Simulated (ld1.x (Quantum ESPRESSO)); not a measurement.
**Mo: PAW pseudisation with LDA (PZ), scalar-relativistic reference atom.**

molybdenum (Mo), PAW, made with ld1.x (Quantum ESPRESSO) 7.5 (LDA (PZ), scalar-relativistic). Core [Ar] 3d10 4s2, reference 4p6 4d5 5s1 5p0. Waves: 5s (bound): rcut 2.20, rcutus 2.35 bohr; 5s channel at 1.75 Ry: rcut 2.20, rcutus 2.35 bohr; 4p (bound): rcut 1.85, rcutus 2.30 bohr; 5p (bound, empty): rcut 1.85, rcutus 2.30 bohr; 4d (bound): rcut 2.10, rcutus 2.60 bohr; 4d channel at 0.1 Ry: rcut 2.10, rcutus 2.60 bohr. Local part: all-electron potential smoothed inside 2.15 bohr (lloc = -1). Core correction: Bessel-smoothed model core inside 1.75 bohr. Augmentation charge: BESSEL, radius 1.30 bohr.

All-electron outer shells of the reference configuration (LDA (PZ), scalar-relativistic, ld1.x):

```tsv
shell	level (eV)	outermost node (bohr)	outermost maximum (bohr)
3d	-221.32	–	0.32
4s	-64.42	0.51	0.99
4p	-38.59	0.52	1.06
5s	-4.33	1.34	2.93
4d	-3.94	0.53	1.38
5p	-1.16	1.54	4.05
```

(1) Is a potential produced?

## Answers

(1) No. ld1.x (Quantum ESPRESSO) 7.5 stopped with "run_pseudo: Errors in PS-KS equation": the pseudo-atom solver did not find the valence states with the expected number of nodes, which is the usual sign of a ghost state. Before that it printed "Warning: n=1, l=0 expected 0 nodes, found 1".

Timing: the run behind this lasted 1.4 s of wall time on one thread (processor not recorded).
